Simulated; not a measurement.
Q: The berkelium ion Bk+, 96 electrons, occupied as [Rn] 5f9 6d0.5 7s0.5 (fractional occupations, a model configuration). Method: scalar-relativistic Kohn-Sham, PBE, spin-polarised, spherical densities, point nucleus; open shells are filled with parallel spins first (spin-orbit coupling, left out, can overturn this in heavy ions); computed with a radial shooting solver on a logarithmic mesh with Libxc functionals. Some entries of the table are withheld. Estimate them.

orbital,occ.,eigenvalue (eV),<r^2> (bohr^2),r(max) (bohr)
1s up,1,-132377.8,0.0002237,0.007334
1s down,1,-132377.8,0.0002237,0.007334
2s up,1,-25268.93,0.003321,0.04435
2s down,1,-25268.91,0.003321,0.04435
2p up,3,-20544.53,0.003069,0.03857
2p down,3,-20544.50,0.003069,0.03857
3s up,1,-6490.766,0.02130,0.1260
3s down,1,-6490.172,0.02130,0.1260
3p up,3,-5197.053,0.02340,0.1303
3p down,3,-5196.424,0.02340,0.1303
3d up,5,-4173.380,0.01958,0.1068
3d down,5,-4172.884,0.01958,0.1068
4s up,1,-1707.899,0.09719,0.2799
4s down,1,-1707.515,0.09720,0.2800
4p up,3,-1286.695,0.1153,0.3021
4p down,3,-1286.379,0.1153,0.3021
4d up,5,-897.1648,0.1250,0.3047
4d down,5,-896.8120,0.1250,0.3047
4f up,7,-495.8689,0.1203,0.2619
4f down,7,-495.3006,0.1202,0.2620
5s up,1,-392.2172,0.4039,0.5740
5s down,1,-390.3755,0.4024,0.5734
5p up,3,-259.1300,0.5194,0.6413
5p down,3,-256.7366,0.5173,0.6403
5d up,5,-128.3938,0.7088,0.7182
5d down,5,-125.5356,0.7062,0.7165
6s up,1,-61.5072,1.965,1.209
6s down,1,-58.7515,1.990,1.213
6p up,3,-30.5828,3.177,1.468
6p down,3,-28.4356,3.255,1.479
5f up,7,(1),1.887,(2)
7s up,0.5,-9.3697,14.65,3.135
7s down,0,-8.2762,15.01,3.197
5f down,2,(3),2.050,(4)
6d up,0.5,-6.6734,10.91,2.274
6d down,0,-5.4139,11.76,2.344

A: 
(1) 5f up eigenvalue (eV): -10.6448
(2) 5f up r(max) (bohr): 0.8976
(3) 5f down eigenvalue (eV): -7.7999
(4) 5f down r(max) (bohr): 0.8964

Time and hardware: the calculation behind this took 0.45 s of wall time on one thread (processor not recorded).
